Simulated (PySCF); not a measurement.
Can point charges reproduce the dipole moment of `N(C)([Si@@H]([SiH3])F)C`?

Coordinates (GFN2-xTB, Å) and charges (e) from the PBE0/pcSseg-1 density (PySCF):

```
atom       x       y       z  Mulliken      IAO  Hirshfeld  ESP-fitted
  C1  -0.811   0.150  -1.391   -0.0801  -0.2927    -0.0675     -0.4566
  N2  -0.742   0.072   0.046   -0.7905  -0.5131    -0.1785     -0.1673
  C3  -2.048   0.108   0.660   -0.0748  -0.3009    -0.0684     -0.3841
 Si4   0.618  -0.591   0.859   +0.9261  +1.0480    +0.3742     +0.6277
  F5   0.428  -0.060   2.378   -0.4378  -0.5471    -0.2090     -0.3255
 Si6   2.560   0.236  -0.038   +0.0429  +0.2339    +0.2137     +0.0531
  H7  -1.350  -0.707  -1.814   +0.1021  +0.1217    +0.0344     +0.1526
  H8  -1.338   1.062  -1.688   +0.1130  +0.1376    +0.0419     +0.1637
  H9   0.191   0.170  -1.812   +0.1331  +0.1366    +0.0421     +0.1537
 H10  -1.943   0.096   1.741   +0.1288  +0.1571    +0.0458     +0.1598
 H11  -2.568   1.025   0.368   +0.1118  +0.1378    +0.0426     +0.1400
 H12  -2.662  -0.747   0.355   +0.0988  +0.1194    +0.0332     +0.1342
 H13   0.534  -2.041   1.102   -0.1367  -0.1693    -0.0934     -0.1344
 H14   2.986  -0.576  -1.184   -0.0586  -0.0997    -0.0773     -0.0575
 H15   2.481   1.617  -0.525   -0.0394  -0.0861    -0.0667     -0.0336
 H16   3.656   0.196   0.933   -0.0389  -0.0833    -0.0672     -0.0258
```

Q: Form Σ q r in debye for every column and set it beside the full dipole.

A: The full density gives (-0.82, -0.26, -1.92) D, 2.11 D in size; dipole vectors point from the negative to the positive end.

```
    scheme     μx     μy     μz  size (D)  share of the full size (%)  angle to the full dipole (°)
  Mulliken  -1.21  -1.07  -3.05      3.46                         164                            11
       IAO   0.20  -1.19  -3.17      3.39                         161                            29
 Hirshfeld  -0.27  -0.11  -1.37      1.40                          66                            12
ESP-fitted  -0.86  -0.30  -1.94      2.14                         102                             1
```

Q: Which set comes closest?

A: Length of the difference vector: ESP-fitted 0.06 D, Hirshfeld 0.79 D, Mulliken 1.44 D, IAO 1.86 D. Closest: ESP-fitted. The schemes that divide the density aren't constrained to reproduce the dipole.

Q: What is left for the Hirshfeld atoms' own dipoles?

A: The Hirshfeld atoms' densities add up to the full density, so μ = Σ q r + Σ (atomic dipoles). The atomic dipoles sum to (-0.82, -0.26, -1.92) − (-0.27, -0.11, -1.37) = (-0.55, -0.15, -0.55) D, 0.79 D in size.

Q: With the origin at the mean of the coordinates, (0.000, 0.001, -0.001) Å, which are the largest single terms, by size, of the Hirshfeld dipole along the direction of the full one?

A: F5 +2.34, Si4 -1.71, Si6 -1.02, H16 +0.74, C1 -0.51 D; all 16 atoms together +1.37 D. The single terms depend on the origin, their sum doesn't.

Q: Give the size of the full dipole in other units.

A: 2.11 D = 0.829 au = 0.439 e·Å = 7.03 × 10⁻³⁰ C·m.

Geometry: GFN2-xTB, one conformer, isolated molecule.

The values belong to the conformer `[CH3:1][N:2]([CH3:3])[Si@H:4]([F:5])[SiH3:6]`: C1–N2–Si4–F5 164°.

Run time: the PBE0/pcSseg-1 NMR shielding run behind this (16 atoms in its input) took 42 s of wall time on one thread of Arm Neoverse N1, with a peak memory of 0.74 GiB. The host was shared, so the time is rough.
